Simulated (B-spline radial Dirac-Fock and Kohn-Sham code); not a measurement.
## Md³⁺: non-radiative channels of the M4 vacancy

System: the Md³⁺ ion, 1s2 2s2 2p6 3s2 3p6 3d10 4s2 4p6 4d10 4f14 5s2 5p6 5d10 5f12 6s2 6p6.

Calculated with a radial finite-basis atomic code, using independent-particle radiative and Coulomb Auger rates from relativistic LDA hole-state orbitals, with Dirac-Fock energies. Kinetic energies are configuration averages from the vacuum level; the two-hole energies are estimated from single-hole states.

```
transition  kinetic energy (eV)  width (meV)  share (%)
   M4-M5O4                50.45          208        4.5
   M4-M5O6                210.9          212        4.6
   M4-N3N4               2275.0          199        4.3
   M4-N4N4               2593.3          189        4.1
   M4-N4N5               2663.3          364        7.8
   M4-N4N6                    –          238        5.1
   M4-N4N7                    –          276        6.0
   M4-N5N6                    –          291        6.3
   M4-N6N6                    –          289        6.2
   M4-N6N7                    –          821       17.7
```

A dash stands for an energy that rests on an unreliable hole state.

The listed channels hold 67 % of the non-radiative rate. Summed by principal shells, of 4.64 eV in all: MNN 69.2 %, MNO 18.4 %, MMO 10.2 %, MOO 1.3 %, MNP 0.6 %, MMP 0.2 %.
